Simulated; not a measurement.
Species: Hs2+. Configuration: [Rn] 5f14 6d5 7s1.

Calculated with a radial shooting solver on a logarithmic mesh with Libxc functionals: scalar-relativistic Kohn-Sham, r2SCAN, spin-polarised, spherical densities, finite nucleus; open shells are filled with parallel spins first (spin-orbit coupling, left out, can overturn this in heavy ions); meta-GGA in the generalised Kohn-Sham scheme; Fermi nuclear charge, rms radius 5.97 fm (estimated from 0.836 A^(1/3) + 0.57 fm).

Energy parts (hartree):
total: -42529.7112
kinetic: 54627.5539
electron-nucleus: -111784.8770
Hartree: 15263.3606
exchange-correlation: -635.7486

Orbitals (lengths in bohr, moments of r in powers of bohr; <r^-3> diverges for s and p1/2):
| orbital | occ. | eigenvalue (hartree) | <r^-3> |
|---|---|---|---|
| 1s up | 1 | -6406.154 | - |
| 1s down | 1 | -6406.154 | - |
| 2s up | 1 | -1283.102 | - |
| 2s down | 1 | -1283.094 | - |
| 2p up | 3 | -988.6456 | 97510 |
| 2p down | 3 | -988.6382 | 97510 |
| 3s up | 1 | -341.3614 | - |
| 3s down | 1 | -341.3602 | - |
| 3p up | 3 | -262.1576 | 25300 |
| 3p down | 3 | -262.1562 | 25300 |
| 3d up | 5 | -210.1009 | 2336 |
| 3d down | 5 | -210.0961 | 2336 |
| 4s up | 1 | -96.12130 | - |
| 4s down | 1 | -96.11560 | - |
| 4p up | 3 | -70.39718 | 7230 |
| 4p down | 3 | -70.39309 | 7229 |
| 4d up | 5 | -50.47652 | 626.9 |
| 4d down | 5 | -50.47085 | 626.8 |
| 4f up | 7 | -31.44224 | 146.3 |
| 4f down | 7 | -31.43637 | 146.3 |
| 5s up | 1 | -24.39324 | - |
| 5s down | 1 | -24.37624 | - |
| 5p up | 3 | -15.99930 | 1971 |
| 5p down | 3 | -15.98566 | 1969 |
| 5d up | 5 | -8.87502 | 149.2 |
| 5d down | 5 | -8.86329 | 149.1 |
| 6s up | 1 | -4.63418 | - |
| 6s down | 1 | -4.58350 | - |
| 6p up | 3 | -2.52668 | 344.8 |
| 6p down | 3 | -2.40730 | 367.6 |
| 5f up | 7 | -2.32091 | 23.31 |
| 5f down | 7 | -2.29408 | 23.60 |
| 7s up | 1 | -0.93812 | - |
| 6d up | 5 | -0.91458 | 14.38 |
| 7s down | 0 | -0.72013 | - |
| 6d down | 0 | -0.71695 | 15.55 |
| 7p up | 0 | -0.52194 | 51.74 |

The highest occupied level is 6d up at -24.887 eV. The electron density at the nucleus is 2.819e+07 e/bohr^3 (large components only). The density falls to 0.001 e/bohr^3 at r = 3.92 bohr.

The calculation behind this took 0.45 s of wall time on one thread (processor not recorded).
